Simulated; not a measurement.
Numerical settings for the thorium ion Th78+, [Ne] 3s2. Method: Dirac Kohn-Sham, PBEsol, spin-unpolarised, spherical densities, finite nucleus; Fermi nuclear charge, rms radius 5.7848 fm; computed with a radial shooting solver on a logarithmic mesh with Libxc functionals. The defaults (mesh step 0.008 in ln r, mesh end at 40 bohr or more with all orbitals vanishing there, Anderson mixing 0.5 over 9 steps, residual threshold near 1e-9 with the energy settled to 1e-9 hartree or 1e-11 of itself, here a cap of 82 iterations) give E = -18099.377 hartree and 3s1/2 at -11302.6 eV in 13 iterations. Times are rough (one thread of a shared host). Changes against that run (0 stands for a change within the tolerance of the run):

setting                    iterations  converged  E (mhartree)  e(3s1/2) (meV)  CPU (s)
mesh step in ln r 0.03             13        yes      +0.00413         +0.0487     0.03
mesh step in ln r 0.003            13        yes             0               0     0.14
mesh step in ln r 0.2              82         no      diverged               -     0.19
mesh end (bohr) 8                  13        yes             0               0     0.06
mesh end (bohr) 5                  13        yes             0               0     0.06
residual threshold 0.1              7        yes             0          -0.308     0.04
residual threshold 1e-13           21        yes             0               0     0.09
mixing 0.01                        19        yes             0               0     0.08
linear mixing, mixing 0.8          16        yes             0               0     0.07
linear mixing, mixing 1            10        yes             0               0     0.05
mixing history 20                  18        yes             0               0     0.08
iteration cap 2                     2         no     +1.04e+04       -1.04e+06     0.01

No run marked as converged misses the energy by more than 1 mhartree. A mesh that ends early acts as a hard wall.

Hardware used for the timed runs behind this: one thread of Arm Neoverse N1. The machines were shared with other jobs.
